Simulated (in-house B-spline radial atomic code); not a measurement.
**RPA and G0W0 on LDA exchange-only: Rn6+**

Configuration [Xe] 4f14 5d10 6s2, mean-field start LDA exchange-only. Computed with an all-electron radial atomic-structure program (B-spline basis): all electrons, scalar-relativistic (spin-free one-electron X2C), finite nucleus, each spin shell either full or empty, empty states to l = 9 with an (l + 1/2)⁻⁴ tail; G0W0 by contour deformation at full frequency.

Without the two-electron picture change, the correlation of inner shells comes somewhat too large for so heavy an element.

Command:
```bash
python run_gw.py task.json out
```
Settings (radii: box in bohr, nucleus in fm):
```
Z                        86
electrons                80
configuration            [Xe] 4f14 5d10 6s2
hamiltonian              x2c
method                   lda,
lmax                     9
rms_radius               5.6915
spin_polarised           False
box_radius               9.29
intervals                66
ion_configuration        [Xe] 4f14 5d10 6s1
```

Run time, properties included: 13 s on 1 thread of Arm Neoverse V2, on a shared host.

Energies (hartree):

```tsv
term	value
mean-field total	-23532.32971
Hartree-Fock functional on these orbitals	-23548.43449
direct second order	-8.3478
second-order exchange	2.0555
SOSEX correction	1.9404
```

What is the RPA correlation energy, and what remains with SOSEX?

RPA gives -7.3787 hartree (-2.51 eV per electron); RPA + SOSEX gives -5.4383, and the second-order doubles -6.2923 hartree (no singles). RPA lacks exchange-type terms and so overcorrelates at short range.

Quasi-particle levels (eV):

| level | occupied | mean field | Σx - vxc | Σc | QP weight | G0W0 |
| --- | --- | --- | --- | --- | --- | --- |
| 6s | yes | -83.99 | -4.84 | ? | ? | ? |
| 6p | no | -65.47 | 5.53 | -1.73 | 0.970 | -61.67 |

G0W0 = mean field + (Σx - vxc) + Σc, with Σc (partial-wave tail included) taken at the quasi-particle energy. Only the outer levels were computed. Levels of low weight are left out.

Where does G0W0 put 6s?

At -91.54 eV, with Σc = -2.71 eV and a quasi-particle weight of 0.969. The tabulated removal energy is 88 ± 2 eV (NIST, tabulated theory); the calculation leaves out spin-orbit coupling, Breit and QED terms, and what these don't explain is the method's own error.

What does it cost to remove one electron (to [Xe] 4f14 5d10 6s1) by differences of total energies, each species on its own start (correlation terms add to the Hartree-Fock functional)?

LDA exchange-only 90.17 eV, Hartree-Fock functional 88.29 eV, + RPA 91.29 eV, + RPA + SOSEX 90.65 eV, + second order 92.35 eV. Tabulated: 88 ± 2 eV (NIST, tabulated theory); the calculation leaves out spin-orbit coupling, Breit and QED terms, and what these don't explain is the method's own error.
